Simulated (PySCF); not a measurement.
Computed structure and properties of Tl(CN)3

System: Tl(CN)3 (singlet); start: template (D3h). Method: PySCF 2.14.0, RKS PBE0, Tl def2-SVP with ECP60, C def2-SVP, N def2-SVP; non-relativistic Hamiltonian with scalar-relativistic core potentials where named; density fitting; no spin-orbit coupling.

Input of the relaxation:

```python
mol = gto.M(atom='''
Tl    -0.00000    -0.00000     0.00000
C      2.23250    -0.00001    -0.00000
N      3.40253    -0.00002    -0.00000
C     -1.11624     1.93341    -0.00000
N     -1.70125     2.94669    -0.00000
C     -1.11626    -1.93339     0.00000
N     -1.70128    -2.94667     0.00000''',
    basis={'Tl': 'def2-SVP', 'C': 'def2-SVP', 'N': 'def2-SVP'},
    ecp={'Tl': 'def2-SVP'},
    charge=0, spin=0)
mf = dft.RKS(mol, xc='PBE0')
mf.grids.atom_grid = (50, 194)
mf = mf.density_fit()  # fitting sets: Tl def2-universal-JKFIT, C def2-universal-JKFIT, N def2-universal-JKFIT
mf.conv_tol = 1e-08; mf.max_cycle = 55
mf.kernel(dm0)  # dm0: converged density of the start geometry
# quasi-Newton relaxation in Cartesian coordinates to a largest gradient under 0.00045 Eh/bohr, steps kept in the point group
```

Run from Python with OMP_NUM_THREADS=2; the lines above give its settings. Where DIIS fails, smearing, a level shift and second-order steps follow.
It took 19 s on 2 threads of Intel(R) Xeon(R) Platinum 8559C (Emerald Rapids), on a shared host, from the converged density of the start.

Course of the relaxation:

```tsv
step	energy above end (eV)	largest force component within the symmetry (eV/Å)
0	0.2281	1.138
1	0.0544	1.449
2	0.0229	1.207
3	0.0001	0.034
4	0.0000	0.005
```

Relaxed geometry (D3h):

```xyz
7

Tl    0.0000    0.0000    0.0000
C     2.1265    0.0000    0.0000
N     3.2865    0.0000    0.0000
C    -1.0632    1.8416    0.0000
N    -1.6432    2.8462    0.0000
C    -1.0632   -1.8416    0.0000
N    -1.6433   -2.8462    0.0000
```

```csv
contact,Å
Tl1–C2 (CN),2.126
Tl1–C4 (CN),2.126
Tl1–C6 (CN),2.126
```

On the finer grid (75, 302):

```json
{
 "HOMO": "-10.39 eV",
 "LUMO": "-3.84 eV",
 "Dipole about the centre of mass": "0.00 D",
 "Set of Mulliken populations of Tl1 outside the core potential": "s 3.06, p 7.29, d 10.07",
 "D3(BJ) dispersion energy (not in the energies)": "-0.162 eV"
}
```

| atom | Mulliken (e) | Löwdin (e) | spin (e) |
| --- | --- | --- | --- |
| Tl1 | 0.59 | 0.52 | 0.00 |
| C2 | -0.22 | -0.16 | 0.00 |
| N3 | 0.02 | -0.01 | 0.00 |
| C4 | -0.22 | -0.16 | 0.00 |
| N5 | 0.02 | -0.01 | 0.00 |
| C6 | -0.22 | -0.16 | 0.00 |
| N7 | 0.02 | -0.01 | 0.00 |

On the grid (50, 194), as all that follows. Harmonic modes: a minimum within the noise of the softest modes; lowest 57 cm⁻¹ (negative: unstable), highest 2340 cm⁻¹, zero-point energy 0.614 eV.

Taking off one CN (charge -1, singlet; the rest: singlet) in vacuum, both parts rigid, costs 9.92 eV; the small basis without counterpoise inflates it. Most of it is the attraction of opposite charges; other ways to part are cheaper, and one spin state was tried for the rest.

Rigid scan of CN along the line from its metal:

```json
{"distance to C2 (Å)": "1.83", "energy (eV)": "0.988"}
{"distance to C2 (Å)": "1.93", "energy (eV)": "0.377"}
{"distance to C2 (Å)": "2.03", "energy (eV)": "0.081"}
{"distance to C2 (Å)": "2.13", "energy (eV)": "0.000"}
{"distance to C2 (Å)": "2.23", "energy (eV)": "0.062"}
{"distance to C2 (Å)": "2.33", "energy (eV)": "0.220"}
{"distance to C2 (Å)": "2.53", "energy (eV)": "0.692"}
{"distance to C2 (Å)": "2.83", "energy (eV)": "1.527"}
{"distance to C2 (Å)": "3.23", "energy (eV)": "2.545"}
{"distance to C2 (Å)": "3.73", "energy (eV)": "3.484"}
```

One start shape was tried, so this needn't be the lowest isomer.
